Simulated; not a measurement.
Species: Sg II. Configuration: [Rn] 5f14 6d3 7s2 (the NIST ground configuration). All-electron calculation, Dirac Kohn-Sham, OLYP, spin-unpolarised, spherical densities, finite nucleus; open shells fill j = l - 1/2 first; Fermi nuclear charge, rms radius 5.97 fm (estimated from 0.836 A^(1/3) + 0.57 fm). Program: a radial shooting solver on a logarithmic mesh with Libxc functionals.

Spin-orbit splittings of the eigenvalues, e(l+1/2) - e(l-1/2), with zeta = 2 splitting/(2l+1) and mean radii in bohr:

shell  occ.  splitting (eV)  zeta (eV)  <r> j=l-1/2  <r> j=l+1/2
2p        6            7968       5312      0.03523      0.04757
3p        6            1903       1268       0.1092       0.1312
3d       10           347.2      138.9       0.1122       0.1183
4p        6           530.2      353.5       0.2487       0.2897
4d       10           90.47      36.19       0.2819       0.2932
4f       14           25.99      7.426       0.2735       0.2788
5p        6           144.8      96.55       0.5176       0.6015
5d       10           21.06      8.424       0.6464       0.6735
5f       14           3.724      1.064       0.8505       0.8743
6p        6           25.30      16.87        1.180        1.437
6d        3           1.599     0.6396        2.080        2.242

The run behind this took 0.24 s of wall time on one thread (processor not recorded).
